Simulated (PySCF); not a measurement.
Al2(mu-H)2(F)4 (Al₂F₄H₂), SMILES [F][AlH][F].[F][AlH][F] (of the two monomers; the molecule is their bridged dimer), neutral, multiplicity 1.

Coordinates come from a B3LYP-D3(BJ)/def2-SVP optimisation. The isomer is the one that the SMILES or the coordinates give; other isomers of the formula were not compared.

Two levels are set side by side: TDA-PBE/def2-SVPD (PySCF) and TDA-LC-ωPBE/def2-SVPD (PySCF). Vertical, same geometry. The lowest singlet is HOMO→LUMO 99 % with PBE and HOMO→LUMO 89 % with the other functional; states are paired by order. Differences are taken from unrounded values.

```tsv
quantity	TDA-PBE
lowest singlet excitation (eV)	6.51
lowest triplet excitation (TDA) (eV)	6.00
first bright state (f over 0.05) (eV)	7.44
its oscillator strength	0.07
```

These are the TDA-PBE values. What does TDA-LC-ωPBE give? (An estimate is asked for; the answer gives what the named calculation found.)


| quantity | TDA-LC-ωPBE | TDA-PBE minus TDA-LC-ωPBE |
|---|---|---|
| lowest singlet excitation (eV) | 8.00 | -1.49 |
| lowest triplet excitation (TDA) (eV) | 6.99 | -0.99 |
| first bright state (f over 0.05) (eV) | 9.21 | -1.77 |
| its oscillator strength | 0.08 | 0.00 |

A lower first singlet is the usual sign of a functional without exact exchange. Differences between two approximate levels are no errors against the true value.

Rough cost on one machine, each run with all the roots and properties that it gave: TDA-LC-ωPBE against TDA-PBE about 3 times.
